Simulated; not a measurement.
Consider the cleavage of the Si–B bond: `CB[SiH2][SiH2]Cl` + CH₃OH → `CO[SiH2][SiH2]Cl` + `BC`.

Gas-phase electronic energies from the program, PBE0-D4/def2-TZVP geometries. CCSD(T)/CBS is the MP2 limit (def2-TZVPP, def2-QZVPP) plus CCSD(T) − MP2 in def2-TZVPP, frozen cores. This one scheme is used for every species. DFT in def2-TZVPP. Each species was taken in one conformer, which may not be the lowest.

| level | ΔE (kJ/mol) |
| --- | --- |
| PBE-D4 | -64.0 |
| PBE0-D4 | -71.3 |
| ωB97M-V | -89.4 |
| PBE0 | -74.1 |
| CCSD(T)/def2-TZVPP | -87.0 |
| HF/def2-QZVPP | -119.5 |
| SCS-MP2/def2-QZVPP | -100.0 |
| MP2/CBS(def2) | -93.8 |

(1) What does CCSD(T)/CBS give? (Best estimate.)

Largest T1 diagnostic among the species: 0.012.

## Answers

(1) The program gave: -87.1 kJ/mol. The listed levels differ from it by 23.1, 15.8, -2.3, 13.0, 0.1, -32.4, -12.9, -6.7 kJ/mol.

In def2-TZVPP, CCSD(T) changes the Hartree–Fock value by +30.6 kJ/mol (the triples alone add +4.1 kJ/mol) and MP2 changes it by +23.8 kJ/mol. The D4 term adds +4.4 kJ/mol with B3LYP and +2.8 kJ/mol with PBE0; it sums over pairs of atoms, weighted by their polarisabilities, and B3LYP, whose exchange is more repulsive, gets the larger term.

B3LYP here is the variant with VWN-RPA as its local correlation; programs differ in this.

CCSD(T)/CBS has its own doubt, a few kJ/mol and more with outer-core shells, so smaller differences from it don't rank the levels.

Wall-clock times of runs on species here (6 to 13 atoms): PBE-D4/def2-TZVPP single point (4 runs), 1.4 to 3.5 s each on 2 to 4 threads; wB97M-V/def2-TZVPP single point (4 runs), 3.8 to 17 s each on 2 to 4 threads; MP2/def2-QZVPP single point (2 runs), 28 to 32 s each on 4 threads; CCSD(T)/def2-TZVPP single point (4 runs), 6.5 s to 4.2 min each on 2 to 4 threads. The processor was Arm Neoverse V1 (where recorded). Some hosts were shared, and the program was a development build.
